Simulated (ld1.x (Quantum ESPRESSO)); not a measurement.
**Plane-wave convergence, TM potential for C**

```
Element                 : carbon (C)
Generator               : ld1.x (Quantum ESPRESSO) 7.5
Type                    : norm-conserving Troullier–Martins (Kleinman–Bylander form)
Functional              : PBE
Relativity              : scalar-relativistic
Frozen core             : [He]
Valence charge          : 4
Reference configuration : 2s2 2p2
Partial waves           : 2s (bound): rc 0.80 bohr; 2p (bound): rc 2.75 bohr
Local potential         : all-electron potential smoothed inside 2.45 bohr (lloc = -2)
Core correction         : Bessel-smoothed model core inside 0.40 bohr
```

The pseudo-atom Hamiltonian at the reference potential is diagonalised in spherical Bessel functions j_l(qr) that vanish at 20 bohr, with q² up to the cutoff. All-electron valence levels (Ry): 2s -1.0107, 2p -0.3885.

Task: How do the lowest levels (Ry) of each channel move with the cutoff, and are there ghosts?

Result:

```tsv
cutoff (Ry)	s #1	p #1	p #2	d #1	f #1	f #2	Σ f·Δε (mRy)
8	-0.9266	-0.2442	0.0371	0.0728	0.1172	0.2522	456.8
15	-0.9486	-0.3808	0.0326	0.0728	0.1172	0.2522	139.6
21	-0.9729	-0.3881	0.0324	0.0728	0.1172	0.2522	76.2
35	-0.9858	-0.3884	0.0324	0.0728	0.1172	0.2522	49.8
45	-0.9861	-0.3885	0.0324	0.0728	0.1172	0.2522	49.1
60	-0.9911	-0.3885	0.0324	0.0728	0.1172	0.2522	39.1
90	-1.0047	-0.3885	0.0324	0.0728	0.1172	0.2522	11.9
110	-1.0082	-0.3885	0.0324	0.0728	0.1172	0.2522	4.9
160	-1.0091	-0.3885	0.0324	0.0728	0.1172	0.2522	3.1
200	-1.0100	-0.3885	0.0324	0.0728	0.1172	0.2522	1.3
300	-1.0105	-0.3885	0.0324	0.0728	0.1172	0.2522	0.2
400	-1.0106	-0.3885	0.0324	0.0728	0.1172	0.2522	0.0
```

Result: no extra level below or beside the all-electron valence levels (s, p, d, f tested); 10 mRy is reached at 100 Ry and 1 mRy at 230 Ry.

Its largest configuration-test error is +1612 meV.

The calculation behind this took 0.8 s (wall time) on one thread (processor not recorded).
